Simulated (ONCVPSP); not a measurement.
**Transferability test, ONCV potential for Ti (Z = 22)**

- Element: Ti
- Generator: ONCVPSP 4.0.1
- Type: optimised norm-conserving Vanderbilt (ONCV)
- Functional: PBE
- Relativity: scalar-relativistic
- Frozen core: [Ne]
- Valence charge: 12
- Reference configuration: 3s2 3p6 3d2 4s2
- Partial waves: 3s+4s: rc 1.40 bohr, ncon 4, nbas 9, qcut 8.9 1/bohr, 2 projectors; 3p: rc 1.00 bohr, ncon 4, nbas 8, qcut 9.5 1/bohr, 2 projectors, debl 2.9 Ha; 3d: rc 2.15 bohr, ncon 3, nbas 8, qcut 8.5 1/bohr, 2 projectors, debl 4 Ha
- Local potential: polynomial inside 0.80 bohr (lpopt 5, dvloc0 0 Ha)
- Core correction: Teter function, fcfact 2.75, rcfact 1.2

Energies are relative to the spin-unpolarised reference configuration 3s2 3p6 3d2 4s2; without spin polarisation the order of configurations can differ from experiment. Not all tests gave a result: 1 of 4 tests not solved or not reliable.

```tsv
valence configuration	charge	ΔE all-electron (eV)	error AE − PS (meV)
3s2 3p6 3d2 4s1	+1	7.347	+0.2
3s2 3p6 3d2 4s0	+2	20.919	+0.3
3s2 3p6 3d1 4s0	+3	47.867	+95
```

Run time: the ONCVPSP run behind this took 4.2 s of wall time on one thread (processor not recorded).
